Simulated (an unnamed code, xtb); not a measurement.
# Relative energy of two structures of C4H8BClO

We compare I, `B[C@@]1(Cl)CCOC1`, a singlet, with II, a singlet given by its coordinates. Both are isolated molecules in the gas phase, relaxed with PBE-D3(BJ)/def2-SVP; the shapes shown needn't be the lowest conformers.

I (Å):

```
atom    x (Å)    y (Å)    z (Å)
   C  -0.8579   0.0251   0.2749
   C  -0.4479  -0.1780  -1.2107
   C   1.0049  -0.6589  -1.0580
   C   0.4592   0.5887   0.8347
   B  -2.1321   0.9289   0.2795
  Cl  -1.1765  -1.6246   1.0205
   O   1.5221   0.0140   0.0818
   H  -1.9860   2.1259   0.1063
   H  -3.2455   0.4568   0.3613
   H  -1.1072  -0.8915  -1.7391
   H  -0.4793   0.7991  -1.7395
   H   1.6220  -0.4120  -1.9484
   H   1.0289  -1.7628  -0.9053
   H   0.5792   0.3476   1.9110
   H   0.4619   1.6999   0.7220
```

II (Å):

```yaml
atoms:
  - { symbol: C, position_ang: [0.7731, 1.4181, 1.3177] }
  - { symbol: C, position_ang: [1.3775, 1.7994, -0.0535] }
  - { symbol: C, position_ang: [-0.8971, 1.9951, -0.2932] }
  - { symbol: C, position_ang: [-0.6978, 1.1947, 0.9962] }
  - { symbol: B, position_ang: [1.3207, 2.8603, 1.6116] }
  - { symbol: Cl, position_ang: [-1.0176, -0.5803, 0.7027] }
  - { symbol: O, position_ang: [0.3495, 1.9305, -0.9890] }
  - { symbol: H, position_ang: [2.4305, 2.9698, 2.0965] }
  - { symbol: H, position_ang: [0.6228, 3.8408, 1.4367] }
  - { symbol: H, position_ang: [1.2586, 0.5675, 1.8212] }
  - { symbol: H, position_ang: [1.9199, 2.8390, 0.0718] }
  - { symbol: H, position_ang: [2.1975, 1.1501, -0.4186] }
  - { symbol: H, position_ang: [-1.6867, 1.5824, -0.9488] }
  - { symbol: H, position_ang: [-1.1536, 3.0504, -0.0400] }
  - { symbol: H, position_ang: [-1.3915, 1.4954, 1.8025] }
```

Close contacts (Å): C1–C2 1.55, C1–C4 1.52, C1–B5 1.57, C2–B5 1.98, C2–O7 1.40, C3–C4 1.53, C3–O7 1.43, C4–Cl6 1.83, C1–H10 1.10, C2–H11 1.18, C2–H12 1.11, C3–H13 1.11, C3–H14 1.12, C4–H15 1.11, B5–H8 1.22, B5–H9 1.22, B5–H11 1.65.

Q: Estimate which is lower in electronic energy at CCSD(T)/def2-SVP + ΔMP2/def2-TZVPP, and by roughly how much.

A: The CCSD(T)/def2-SVP + ΔMP2/def2-TZVPP calculation puts structure I lower, by 2.9 kcal/mol.

Level by level:

```
                             level             geometry  E(II) − E(I) (kcal/mol)  departure from the last row (kcal/mol)  job, with rough time for the two
               PBE-D3(BJ)/def2-SVP  PBE-D3(BJ)/def2-SVP                      −1.5                                    −4.4                optimisation, 74 s
                       HF/def2-SVP  PBE-D3(BJ)/def2-SVP                      +9.8                                    +6.9           part of the CCSD(T) run
                      MP2/def2-SVP  PBE-D3(BJ)/def2-SVP                      +2.9                                     0.0           part of the CCSD(T) run
                  CCSD(T)/def2-SVP  PBE-D3(BJ)/def2-SVP                      +3.7                                    +0.8                      single point
CCSD(T)/def2-SVP + ΔMP2/def2-TZVPP  PBE-D3(BJ)/def2-SVP                      +2.9                                                        single point, 50 s
```

PBE-D3(BJ)/def2-SVP puts the two in the other order. The largest departure from CCSD(T)/def2-SVP + ΔMP2/def2-TZVPP is that of HF/def2-SVP, 6.9 kcal/mol. A small imaginary or near-zero mode remains, so no thermal terms are given. Levels run at GFN2-xTB geometries aren't shown. The last row adds to CCSD(T) the change of the MP2 difference between the two basis sets, here −0.8 kcal/mol.

The correlated steps freeze 11 core orbitals. Programs: unnamed code, xtb 6.7.1; the last row on 2 threads of Intel(R) Xeon(R) 6975P-C (Granite Rapids) on a shared host.
